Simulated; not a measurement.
The numbers below are computed, except where a source is named.
Lv I, configuration [Rn] 5f14 6d10 7s2 7p4 (a chosen configuration; the ground configuration is not known). Level of theory: scalar-relativistic Kohn-Sham, BLYP, spin-polarised, spherical densities, point nucleus; open shells are filled with parallel spins first (spin-orbit coupling, left out, can overturn this in heavy ions) (a radial shooting solver on a logarithmic mesh with Libxc functionals).

Unscreened Slater integrals over Kohn-Sham orbitals (hartree). They are taken over the spin-up orbitals.

\begin{tabular}{lr}
integral & value \\ \hline
F0(7p,7p) & 0.29787 \\
F2(7p,7p) & 0.16017 \\
F0(7p,7s) & 0.34976 \\
G1(7p,7s) & 0.15881 \\
F0(7p,6d) & 0.36824 \\
F2(7p,6d) & 0.12133 \\
G1(7p,6d) & 0.049877 \\
G3(7p,6d) & 0.040573 \\
F0(7s,7s) & 0.46312 \\
F0(7s,6d) & 0.52219 \\
G2(7s,6d) & 0.17729 \\
F0(6d,6d) & 0.63917 \\
F2(6d,6d) & 0.34321 \\
F4(6d,6d) & 0.23241 \\
\end{tabular}

Derived for the open shells (J is the average intra-shell exchange parameter used in DFT+U). 7p: J = F2/5 = 0.03203 hartree.

Timing: the run behind this needed 0.47 s of wall time on one thread (processor not recorded).
